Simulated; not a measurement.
Relaxation of C2H2NSi (6 atoms, charge 0, multiplicity 2), to a largest force component of 0.015 eV/Å in at most 40 steps.

All numbers below come from UKS B3LYP-D4/6-31G*.

```xyz
6
Properties=species:S:1:pos:R:3:forces:R:3
C 1.974 -0.144 0.607 0.15 0.14 -0.12
C 0.812 -0.033 0.279 -1.10 0.14 -0.41
Si -0.989 -0.369 0.178 -0.30 -0.52 0.48
N -2.379 -0.011 -0.558 0.71 0.11 0.08
H 3.011 -0.134 0.783 0.68 -0.07 0.22
H -2.429 0.691 -1.289 -0.14 0.20 -0.25
```

Task: Where does it end, and by what steps?

Result: The forces met the threshold. After 19 steps the energy has fallen by 0.622 eV; N4 moved furthest, 0.80 Å.

| step | energy less start (eV) | largest force component (eV/Å) | accepted |
| --- | --- | --- | --- |
| 0 | 0.0000 | 1.104 | yes |
| 1 | -0.0830 | 0.598 | yes |
| 2 | -0.1151 | 0.399 | yes |
| 3 | -0.1306 | 0.453 | yes |
| 4 | -0.1386 | 0.177 | yes |
| 5 | -0.1418 | 0.146 | yes |
| 6 | -0.1423 | 0.145 | yes |
| 7 | -0.1462 | 0.088 | yes |
| 8 | -0.1488 | 0.130 | yes |
| 9 | -0.1555 | 0.137 | yes |
| 10 | -0.1720 | 0.346 | yes |
| 11 | -0.1746 | 2.876 | yes |
| 12 | -0.3766 | 1.597 | yes |
| 13 | -0.5514 | 1.495 | yes |
| 14 | -0.5903 | 0.643 | yes |
| 15 | -0.6130 | 0.214 | yes |
| 16 | -0.6197 | 0.168 | yes |
| 17 | -0.6215 | 0.232 | yes |
| 18 | -0.6221 | 0.044 | yes |
| 19 | -0.6222 | 0.002 | yes |

```xyz
6
Properties=species:S:1:pos:R:3
C 1.925 -0.147 0.595
C 0.729 -0.195 0.377
Si -1.073 -0.474 0.273
N -1.789 0.428 -0.870
H 2.979 -0.074 0.752
H -2.771 0.462 -1.127
```

Whether the end is a true minimum wasn't checked by a vibrational analysis.

Time of the run: 51 s on 1 thread of Intel(R) Xeon(R) Platinum 8488C (Sapphire Rapids) (shared host), peak memory 0.18 GiB.
